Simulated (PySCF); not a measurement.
# A single-point calculation

[Sm(Cp)]+ (singlet in the valence; each metal's 4f electrons, 6 of them, lie in its core potential, out of spins and levels). PySCF 2.14.0, RKS PBE0, Sm lcecp-0-SVP with ECP52, C def2-SVP, H def2-SVP; non-relativistic Hamiltonian with scalar-relativistic core potentials where named; density fitting; no spin-orbit coupling. The geometry is an unrelaxed template.

```python
mol = gto.M(atom='''
Sm     0.00000     0.00000     0.00000
C      1.21000     0.00000     2.50010
C      0.37390     1.15080     2.50010
C     -0.97890     0.71120     2.50010
C     -0.97890    -0.71120     2.50010
C      0.37390    -1.15080     2.50010
H      2.30000     0.00000     2.55010
H      0.71070     2.18740     2.55010
H     -1.86070     1.35190     2.55010
H     -1.86070    -1.35190     2.55010
H      0.71070    -2.18740     2.55010''',
    basis={'Sm': 'lcecp-0-SVP', 'C': 'def2-SVP', 'H': 'def2-SVP'},
    ecp={'Sm': 'lcecp-0-SVP'},
    charge=1, spin=0)
mf = dft.RKS(mol, xc='PBE0')
mf.grids.atom_grid = (50, 194)  # f atoms: unpruned, at least (60, 302)
mf = mf.density_fit()  # fitting sets: Sm AutoAux, C def2-universal-JKFIT, H def2-universal-JKFIT
mf.conv_tol = 1e-08; mf.max_cycle = 55
mf.kernel(dm0)  # dm0: free metal ions and neutral atoms
```

Run from Python with OMP_NUM_THREADS=2; the lines above give its settings. Where DIIS fails, smearing, a level shift and second-order steps follow.
It took 4.5 s on 2 threads of Arm Neoverse V1, on a shared host, peak memory 0.75 GiB.

The 4f levels lie in the core potential and are missing.

(1) What are the Mulliken charges and spins?

An lcecp potential fixes the number of 4f electrons, so in runs with it no electron can move into or out of that shell.

## Answers

(1) 
| atom | charge (e) | spin (e) |
| --- | --- | --- |
| Sm1 | 1.113 | 0.000 |
| C2 | -0.101 | 0.000 |
| C3 | -0.102 | 0.000 |
| C4 | -0.102 | 0.000 |
| C5 | -0.102 | 0.000 |
| C6 | -0.102 | 0.000 |
| H7 | 0.079 | 0.000 |
| H8 | 0.079 | 0.000 |
| H9 | 0.079 | 0.000 |
| H10 | 0.079 | 0.000 |
| H11 | 0.079 | 0.000 |
The spin of the 4f electrons in the core isn't counted.
